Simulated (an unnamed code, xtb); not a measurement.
Stretching the O6–H7 bond in AlH5O2 (SMILES O.[OH][AlH2]) (multiplicity 1 held, fragments rigid). Energies count from the point at 0.975 Å.
Geometry at that point (charge 0, multiplicity 1):
```xyz
8

Al     0.63693    -0.33807    -0.21650
H      1.18158    -1.61422     0.54739
H      1.63709     0.67314    -0.92460
O     -0.97879    -0.43239    -0.86835
H     -1.40640    -1.25386    -1.10929
O     -0.12701     0.91550     1.16271
H     -1.04336     0.90074     0.82910
H      0.19749     1.82425     1.11703
```

R- and RO- levels are restricted; in cc, def2 and unpolarised 6-31G sets they are followed outwards from rest. Unrestricted levels (U-) break spin symmetry where that is lower. Curves can end on different states.

Correlated levels freeze the cores.

Programs: unnamed code (Gaussian orbitals); xtb for the GFN methods. Each number belongs to the level named beside it. The GFN methods have no spin term and hold the electronic entropy of 300 K.

### Question
One of these levels gives 467.2 kJ/mol for the energy at R = 3.121 Å. Name it.
A. R-MP2/cc-pV(D+d)Z
B. GFN2-xTB
C. U-SCS-MP2/cc-pV(D+d)Z

### Answer
B, GFN2-xTB. The others give 684.0 (R-MP2/cc-pV(D+d)Z), 538.0 (U-SCS-MP2/cc-pV(D+d)Z)

Doubts at one or more of the structures used: a restricted determinant that unrestricted orbitals would lower (R-MP2/cc-pV(D+d)Z); a spin-contaminated determinant (U-SCS-MP2/cc-pV(D+d)Z).

The unnamed code is an electronic-structure program.
